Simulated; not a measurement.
The structure below was handed to an optimiser as a first guess. C5H7N (intended: SMILES CC1=CCN=C1), all coordinates scaled by 1.20.

```xyz
13

C      2.2658    -0.0911    -0.2049
C      0.4991     0.0710     0.0481
C     -0.5838    -1.0506    -0.2369
C     -2.2129    -0.3628     0.0578
N     -1.8769     1.2964     0.5075
C     -0.3446     1.5241     0.4929
H      2.5537     0.1308    -1.4861
H      2.9159     0.7946     0.5485
H      2.6689    -1.3163     0.1310
H     -0.3264    -2.2584    -0.6396
H     -2.8191    -1.0008     1.0584
H     -2.9474    -0.4007    -1.0533
H      0.2076     2.6640     0.7768
```
Charge 0, spin multiplicity 1.

Where does a relaxation with B3LYP (VWN5)-D3(BJ)/def2-TZVP, restricted take it?

After 18 energy evaluations the energy has fallen by 1016.5 kJ/mol and the intended bonds are there. Against the start: Newly counted as bonds: C1–H7 (1.33 → 1.09 Å), C1–H8 (1.33 → 1.09 Å), C1–H9 (1.33 → 1.09 Å), C3–H10 (1.30 → 1.08 Å), C4–H11 (1.33 → 1.10 Å), C4–H12 (1.33 → 1.10 Å), C6–H13 (1.30 → 1.09 Å). The end point (Cs): minimum.

Final geometry:
```xyz
13

C      1.9183    -0.0623    -0.1601
C      0.4347     0.0272    -0.0284
C     -0.4981    -0.9337    -0.1364
C     -1.8358    -0.3020     0.0854
N     -1.5833     1.1157     0.3316
C     -0.3109     1.2645     0.2611
H      2.2812     0.5836    -0.9646
H      2.4148     0.2642     0.7580
H      2.2380    -1.0821    -0.3740
H     -0.3327    -1.9810    -0.3455
H     -2.3724    -0.7266     0.9415
H     -2.5051    -0.4045    -0.7764
H      0.1512     2.2373     0.4078
```

Bonds are judged by distance (1.2 times the sum of covalent radii, 1.32 for bridging hydrogen, 1.5 where pieces are held stiffly; atoms across a flat four-ring of two O, N, S or halogen bridges, and doubly bridged s-block atoms, are not joined).
